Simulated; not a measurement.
Z-matrix (Å, degrees):
```
Ge
O 1 1.7667
C 2 1.4253 1 118.21
H 3 1.1086 2 107.36 1 -178.06
H 3 1.1129 4 108.36 2 -121.43
H 3 1.1135 4 108.20 5 -117.41
O 1 1.7670 2 105.43 3 178.51
O 1 1.7789 2 108.40 3 -60.77
Ge 8 1.7792 1 133.75 2 145.54
O 9 1.7663 8 108.45 1 -145.58
C 10 1.4253 9 118.24 8 62.07
H 11 1.1086 10 107.35 9 177.34
H 11 1.1129 12 108.37 10 121.44
H 11 1.1136 12 108.20 13 117.42
O 9 1.7669 10 105.50 11 -177.31
O 9 1.7796 10 108.77 11 -56.66
Ge 16 1.7783 9 133.69 10 -138.65
O 17 1.7615 16 109.55 9 140.97
C 18 1.4285 17 118.18 16 -66.08
H 19 1.1083 18 107.11 17 -178.57
H 19 1.1122 20 108.52 18 -121.14
H 19 1.1130 20 108.38 21 -117.82
O 17 1.7681 18 106.35 19 173.25
Ge 23 1.7688 17 131.83 18 141.67
O 24 1.7632 23 106.19 17 -141.90
C 25 1.4267 24 118.18 23 -177.25
H 26 1.1084 25 107.21 24 -178.59
H 26 1.1128 27 108.40 25 121.18
H 26 1.1130 27 108.37 28 117.58
O 24 1.7787 25 109.81 26 -56.74
Ge 30 1.7787 24 133.90 25 -135.44
O 31 1.7631 30 110.23 24 134.73
C 32 1.4274 31 118.25 30 60.10
H 33 1.1084 32 107.21 31 177.24
H 33 1.1124 34 108.44 32 121.23
H 33 1.1129 34 108.34 35 117.71
O 31 1.7657 32 105.97 33 -178.97
O 24 1.7792 25 109.12 26 62.16
Ge 37 1.7802 31 133.34 32 142.97
O 39 1.7610 37 108.94 31 -144.35
C 40 1.4291 39 118.22 37 60.40
H 41 1.1082 40 107.10 39 -178.82
H 41 1.1123 42 108.47 40 121.02
H 41 1.1124 42 108.44 43 117.96
O 39 1.7649 40 106.75 41 -178.81
O 39 1.7814 40 109.74 41 -58.32
Ge 46 1.7660 39 132.64 40 -136.65
O 47 1.7629 46 106.57 39 138.94
C 48 1.4275 47 118.24 46 -179.21
H 49 1.1084 48 107.20 47 177.49
H 49 1.1125 50 108.43 48 121.20
H 49 1.1129 50 108.36 51 117.72
O 47 1.7796 48 110.11 49 60.17
Ge 53 1.7791 47 133.13 48 134.14
O 54 1.7638 53 110.23 47 -134.45
C 55 1.4272 54 118.26 53 -59.72
H 56 1.1084 55 107.23 54 -177.42
H 56 1.1125 57 108.43 55 -121.24
H 56 1.1129 57 108.33 58 -117.67
O 54 1.7661 55 105.80 56 179.27
```
Charge 0, multiplicity 1.

What LUMO, HOMO, dipole moment, total energy and vertical ionisation energy (Delta-SCF) does PBE-D3(BJ)/def2-SVP give?


```json
{
  "LUMO": "-2.81 eV",
  "HOMO": "-6.67 eV",
  "dipole_moment": "3.50 D",
  "total_energy": "-18432.7050 Ha",
  "vertical ionisation energy (Delta-SCF)": "8.15 eV"
}
```
